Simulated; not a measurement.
Reactions of `[SiH3]OC1=CS1`.

Calculated with an electronic-structure code (gas phase, PBE0-D4/def2-TZVP geometries, no zero-point term in ΔE). CCSD(T)/CBS adds triple-zeta CCSD(T) − MP2 to the extrapolated MP2 energy (def2 sets, frozen cores). This one scheme is used for every species. Functionals use def2-TZVPP. def2 core potentials past Kr. For In, Sn outer-core shells are correlated without core-valence functions, which leaves a few kJ/mol of doubt a bond. One conformer a species, not always the lowest.

```
                                                                          reaction  B2PLYP (kJ/mol)  ωB97X-V (kJ/mol)  PBE-D4 (kJ/mol)  CCSD(T)/CBS(def2) (kJ/mol)
                         `[SiH3]OC1=CS1` + `COB(O)S` → `COB(S)O[SiH3]` + `OC1=CS1`                6                 5                7                           7
      `[SiH3]OC1=CS1` + `[OH][Al]([OH])[F]` → `[OH][Al]([F])[O][SiH3]` + `OC1=CS1`              -16               -17              -11                         -14
                                 `[SiH3]OC1=CS1` + `NBO` → `OBN[SiH3]` + `OC1=CS1`               50                45               44                          47
`[SiH3]OC1=CS1` + `[CH3][In]([NH2])[OH]` → `[CH3][In]([NH2])[O][SiH3]` + `OC1=CS1`              -19               -21              -16                         -19
                           `[SiH3]OC1=CS1` + `NC(N)O` → `NC(O)N[SiH3]` + `OC1=CS1`               48                43               40                          47
                    `[SiH3]OC1=CS1` + `[OH][SnH3]` → `[SiH3][O][SnH3]` + `OC1=CS1`              -13               -14              -10                         -13
```

Largest T1 diagnostic: 0.015, for `[CH3][In]([NH2])[OH]`.

Wall-clock times of runs on species here (6 to 13 atoms): PBE-D4/def2-TZVPP single point (14 runs), 0.8 to 3.7 s each on 2 to 4 threads, plus one NVIDIA H100 GPU for 2 of the runs; PBE0-D4/def2-TZVP vibrational analysis (11 runs), 21 s to 3.2 min each on 2 to 4 threads, plus one NVIDIA H100 GPU for one of the runs. They ran on various AMD EPYC, Arm Neoverse and Intel Xeon processors (where recorded). Some hosts and some GPUs were shared with other jobs. The program was a development build.
